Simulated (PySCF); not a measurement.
## Electron correlation in Sn (tin, neutral)

[Kr] 4d10 5s2 5p1 5d1, one real determinant (an excited configuration). All numbers are calculated (PySCF 2.14, a scalar-relativistic core potential, in aug-cc-pVTZ-PP with one added diffuse shell each of d, f type with ECP28MDF (6s5p5d3f, 67 functions)). Frozen: 4s2 4p6 4d10; 4 electrons correlated.

```csv
level,correlation energy (mhartree)
CCSD,-54.34
(T),-3.43
CCSD(T),-57.77
```

Diagnostics: T1 = 0.079, D1 = 0.2225, largest double amplitude 0.229.

The real determinant used has ⟨L²⟩ near 8 against 12 for a pure F term, so it mixes terms. The outer electron is Rydberg-like, and this basis confines it to a smaller radius and binds it less than a complete one would. T1 exceeds 0.03, a sign that the reference determinant is poor. A double-excitation amplitude exceeds 0.15, a sign of near-degeneracy.

Cost of the coupled-cluster step: roughly 10 core-seconds, for 4 correlated electrons.

Iterations:

```
CC2 = 0
CCSD nocc = (np.int64(3), np.int64(1)), nmo = (58, 58)
frozen orbitals [[0, 1, 2, 3, 4, 5, 6, 7, 8], [0, 1, 2, 3, 4, 5, 6, 7, 8]]
max_cycle = 100
direct = 0
conv_tol = 1e-08
conv_tol_normt = 1e-06
diis_space = 8
diis_start_cycle = 0
Init t2, MP2 energy = -0.0374101216428037
Init E_corr(UCCSD) = -0.03741012164438
cycle = 1  E_corr(UCCSD) = -0.0460246395555469  dE = -0.00861451791  norm(t1,t2) = 0.0681937
cycle = 2  E_corr(UCCSD) = -0.049009171291751  dE = -0.00298453174  norm(t1,t2) = 0.0448644
cycle = 3  E_corr(UCCSD) = -0.0528751998282481  dE = -0.00386602854  norm(t1,t2) = 0.0345099
cycle = 4  E_corr(UCCSD) = -0.0529960390086732  dE = -0.00012083918  norm(t1,t2) = 0.0189824
cycle = 5  E_corr(UCCSD) = -0.054025560971413  dE = -0.00102952196  norm(t1,t2) = 0.0112877
cycle = 6  E_corr(UCCSD) = -0.0537513152742578  dE = 0.000274245697  norm(t1,t2) = 0.00627134
cycle = 7  E_corr(UCCSD) = -0.0543310980485541  dE = -0.000579782774  norm(t1,t2) = 0.00491567
cycle = 8  E_corr(UCCSD) = -0.0542339997409512  dE = 9.70983076e-05  norm(t1,t2) = 0.00302564
cycle = 9  E_corr(UCCSD) = -0.0542468131069677  dE = -1.2813366e-05  norm(t1,t2) = 0.00206843
cycle = 10  E_corr(UCCSD) = -0.0543081537448177  dE = -6.13406379e-05  norm(t1,t2) = 0.00112554
cycle = 11  E_corr(UCCSD) = -0.0543307552061456  dE = -2.26014613e-05  norm(t1,t2) = 0.000696143
cycle = 12  E_corr(UCCSD) = -0.0543394103338143  dE = -8.65512767e-06  norm(t1,t2) = 0.000266376
cycle = 13  E_corr(UCCSD) = -0.0543413511578437  dE = -1.94082403e-06  norm(t1,t2) = 6.57036e-05
cycle = 14  E_corr(UCCSD) = -0.0543421858534157  dE = -8.34695572e-07  norm(t1,t2) = 2.24971e-05
cycle = 15  E_corr(UCCSD) = -0.054342165849754  dE = 2.00036617e-08  norm(t1,t2) = 7.18998e-06
cycle = 16  E_corr(UCCSD) = -0.0543421076840236  dE = 5.81657304e-08  norm(t1,t2) = 2.70242e-06
cycle = 17  E_corr(UCCSD) = -0.054342053398313  dE = 5.42857106e-08  norm(t1,t2) = 9.45696e-07
cycle = 18  E_corr(UCCSD) = -0.0543420158266237  dE = 3.75716893e-08  norm(t1,t2) = 5.09727e-07
cycle = 19  E_corr(UCCSD) = -0.054341995763083  dE = 2.00635407e-08  norm(t1,t2) = 3.01395e-07
cycle = 20  E_corr(UCCSD) = -0.0543419932928228  dE = 2.4702602e-09  norm(t1,t2) = 2.04274e-07
UCCSD converged
E(UCCSD) = -213.2028020025136  E_corr = -0.0543419932928228
UCCSD(T) correction = -0.00342568812786011
```

The reference is one real determinant that mixes LS terms of this configuration.
